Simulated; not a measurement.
Consider the substitution at a C–Al bond: `F[CH](S)[AlH][SiH3]` + NH₃ → `NC(F)S` + `[AlH2][SiH3]`.

Isolated molecules relaxed with PBE0-D4/def2-TZVP; ΔE leaves out vibrations. CBS: MP2 limit from def2 TZ/QZ plus the TZ coupled-cluster correction, frozen cores. This one scheme is used for every species. DFT in def2-TZVPP. B3LYP here is the variant with VWN-RPA as its local correlation; programs differ in this. HSE06 is defined as in plane-wave codes. Each species was taken in one conformer, which may not be the lowest. Close contacts that the SMILES don't draw, and that count in the energies: Al···S 2.55 Å in `F[CH](S)[AlH][SiH3]`.

`F[CH](S)[AlH][SiH3]`:

```xyz
11

F     0.037    2.177    1.261
C     0.748    1.677    0.208
S     2.020    0.444    0.759
Al    0.211    0.228   -1.021
Si   -1.326   -1.458   -0.134
H     1.359    2.475   -0.226
H     1.154   -0.365    1.403
H     0.807    0.321   -2.487
H    -2.746   -1.155   -0.474
H    -1.031   -2.827   -0.645
H    -1.235   -1.517    1.356
```

NH₃:

```xyz
4

N     0.000   -0.187    0.210
H     0.550    0.632    0.437
H     0.386   -0.578   -0.640
H    -0.935    0.134   -0.007
```

`NC(F)S`:

```xyz
8

N     1.083    0.371    0.513
C    -0.153   -0.242    0.243
F    -0.001   -1.609    0.180
S    -0.857    0.330   -1.343
H     1.662    0.503   -0.304
H     0.999    1.223    1.044
H    -0.854   -0.035    1.053
H    -1.880   -0.540   -1.386
```

`[AlH2][SiH3]`:

Cartesian coordinates in Å:
```
Al 0.191 0.781 1.156
Si -0.149 -0.562 -0.873
H -0.046 2.351 1.163
H 0.660 0.068 2.497
H 1.108 -1.272 -1.249
H -1.185 -1.611 -0.643
H -0.580 0.244 -2.050
```

| level | ΔE (kJ/mol) |
| --- | --- |
| BLYP | 46.4 |
| PBE0 | 51.4 |
| B3LYP | 43.1 |
| HSE06 | 51.8 |
| HF/def2-TZVPP | 17.5 |
| MP2/def2-TZVPP | 56.7 |
| CCSD/def2-TZVPP | 46.1 |
| MP2/CBS(def2) | 61.4 |

(1) What does CCSD(T)/CBS give? (An estimate is asked.)

Largest T1 diagnostic among the species: 0.013.

## Answers

(1) Computed: +56.6 kJ/mol. The listed levels differ from it by -10.2, -5.2, -13.5, -4.8, -39.1, 0.1, -10.5, 4.8 kJ/mol.

From BLYP to BHLYP (50 % exact exchange), in def2-TZVPP and without D4, ΔE moves by −10.6 kJ/mol. Leaving LDA and LC-ωPBE aside and taking each functional with its dispersion term where it has one, the values, not all of them listed here, spread over 18.9 kJ/mol, from CAM-B3LYP-D4 to PBE-D4. At CCSD(T), def2-SVP lies −25.4 kJ/mol from the extrapolated value and def2-TZVPP −4.8 kJ/mol.

CCSD(T)/CBS has its own doubt, a few kJ/mol and more with outer-core shells, so smaller differences from it don't rank the levels.

Wall times of runs on species here (4 to 11 atoms): CCSD(T)/def2-SVP single point (4 runs), 0.51 to 4.5 s each; LC-wPBE/def2-TZVPP single point (4 runs), 0.75 to 2.7 s each; PBE0-D4/def2-TZVPP single point (4 runs), 0.46 to 3.2 s each; B3LYP-D4/def2-TZVPP single point (4 runs), 0.83 to 4.9 s each; PBE0-D4/def2-TZVP relaxation (4 runs), 2.4 to 42 s each; PBE0-D4/def2-TZVP vibrational analysis (4 runs), 7.5 s to 2.8 min each. They ran on 2 to 4 threads of AMD EPYC 7R13 or Arm Neoverse V2 (where recorded). Some hosts were shared, so the times are rough. The program was a development build.
